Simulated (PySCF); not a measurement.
**Pu⁷⁸⁺ (plutonium, charge +78) across methods**

[Ne] 3s2 3p4, high-spin 3P determinant. Calculation: PySCF 2.14, in an uncontracted even-tempered set (16 s from 27 bohr⁻², ratio 2.5; 10 p from 35 bohr⁻², ratio 2.5; 4 d from 140 bohr⁻², ratio 2.7; 4 f from 210 bohr⁻², ratio 2.7); the non-relativistic Hamiltonian (point nucleus).

```tsv
method	E (hartree)	mean ε 3s β (eV)	mean ε 3p α (eV)	mean ε 3p β (eV)	Σ⟨r²⟩ (bohr²)	⟨S²⟩
B97-3	-19226.03	-10389.8	-10228.6	-10200.3	0.1890	2.000
PBE	-19226.20	-10369.4	-10207.8	-10180.9	0.1890	2.000
UHF	-19226.15277	-10440.3	-10284.0	-10251.0	0.1891	2.000
r2SCAN	-19226.75	-10373.5	-10214.7	-10184.5	0.1891	2.000
LDA	-19215.45	-10366.4	-10204.6	-10177.2	0.1891	2.000
PBE0	-19226.37	-10387.7	-10227.3	-10198.9	0.1890	2.000
```

Q: Estimate the same row for BHandHLYP.

A: E (hartree) = -19227.20; mean ε 3s β (eV) = -10405.8; mean ε 3p α (eV) = -10246.8; mean ε 3p β (eV) = -10217.0; Σ⟨r²⟩ (bohr²) = 0.1890; ⟨S²⟩ = 2.000.

A non-relativistic calculation at this Z misses sizeable relativistic shifts. Spin-orbit coupling is strong in this species (close to jj coupling), so the high-spin LS determinant is a model state, not a physical level.
